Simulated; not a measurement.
Reaction (redistribution): `C[O][Al]([OH])[CH2]Cl` + `C=C[SiH3]` → `C[O][AlH][CH2]Cl` + `O/C=C/[SiH3]`

Isolated molecules relaxed with PBE0-D4/def2-TZVP; ΔE leaves out vibrations. CBS: MP2 limit from def2 TZ/QZ plus the TZ coupled-cluster correction, frozen cores. DFT in def2-TZVPP. Each species was taken in one conformer, which may not be the lowest. Close contacts that the SMILES don't draw, and that count in the energies: Cl···Al 2.55 Å in `C[O][AlH][CH2]Cl`.

`C[O][Al]([OH])[CH2]Cl`:

Z-matrix (Å, degrees):
```
C
O 1 1.397
H 1 1.095 2 110.1
H 1 1.095 2 110.1 3 -118.9
H 1 1.097 2 112.7 3 120.9
Al 2 1.680 1 135.4 3 -121.1
C 6 1.949 2 121.8 1 6.8
O 6 1.689 2 120.1 1 -172.4
Cl 6 2.856 2 104.2 1 -31.3
H 7 1.089 6 116.2 2 174.6
H 7 1.089 6 118.0 2 42.0
H 8 0.956 6 122.9 2 5.1
```

`C=C[SiH3]`:

Cartesian coordinates in Å:
```
C 1.198 0.087 -0.971
C -0.090 -0.126 -0.714
Si -0.817 -0.009 0.993
H 1.902 0.344 -0.185
H 1.607 0.015 -1.975
H -0.744 -0.380 -1.546
H -1.884 1.028 1.045
H 0.260 0.345 1.955
H -1.432 -1.303 1.397
```

`C[O][AlH][CH2]Cl`:

Cartesian coordinates in Å:
```
C -1.088 -1.533 -0.490
O -0.726 -0.933 0.716
Al 0.262 0.356 1.165
C 1.319 1.279 -0.197
Cl -0.119 2.435 -0.266
H -0.466 -1.203 -1.333
H -0.994 -2.621 -0.410
H -2.131 -1.303 -0.735
H 0.332 0.759 2.682
H 2.180 1.887 0.070
H 1.431 0.877 -1.201
```

`O/C=C/[SiH3]`:

Cartesian coordinates in Å:
```
O 1.874 0.976 -1.326
C 1.087 0.490 -0.350
C -0.158 0.024 -0.473
Si -1.102 -0.610 0.979
H 1.400 0.942 -2.164
H 1.606 0.520 0.604
H -0.615 0.024 -1.462
H -2.355 0.163 1.200
H -0.243 -0.492 2.189
H -1.493 -2.035 0.802
```

(1) Is it downhill or uphill in electronic energy at CCSD(T)/CBS, and by how much? (Best estimate.)

(2) What do these levels give: PBE-D4, ωB97X-V, r2SCAN, HF/def2-TZVPP, MP2/def2-QZVPP, MP2/CBS(def2)? (Estimate.)

Largest T1 diagnostic among the species: 0.013.

Results:

(1) The calculation gave: Uphill: ΔE = +1.91 eV.

(2) The calculation gave: PBE-D4 1.63, ωB97X-V 1.77, r2SCAN 1.74, HF/def2-TZVPP 1.92, MP2/def2-QZVPP 1.95, MP2/CBS(def2) 1.96 eV.

From PBE to PBE0 (25 % exact exchange), in def2-TZVPP and without D4, ΔE moves by +0.07 eV.

Wall-clock times of runs on species here (9 to 12 atoms): PBE-D4/def2-TZVPP single point (4 runs), 1.2 to 3.6 s each on 2 to 4 threads, plus one NVIDIA H100 GPU for one of the runs; wB97X-V/def2-TZVPP single point (4 runs), 3.4 to 8 s each on 2 to 4 threads, plus one NVIDIA H100 GPU for one of the runs; CCSD(T)/def2-TZVPP single point (4 runs), 12 s to 2.5 min each on 2 to 4 threads, plus one NVIDIA H100 GPU for one of the runs; PBE0-D4/def2-TZVP vibrational analysis (2 runs), 55 to 65 s each on 2 threads. They ran on various AMD EPYC and Arm Neoverse processors (where recorded). Some hosts and some GPUs were shared, and the program was a development build.
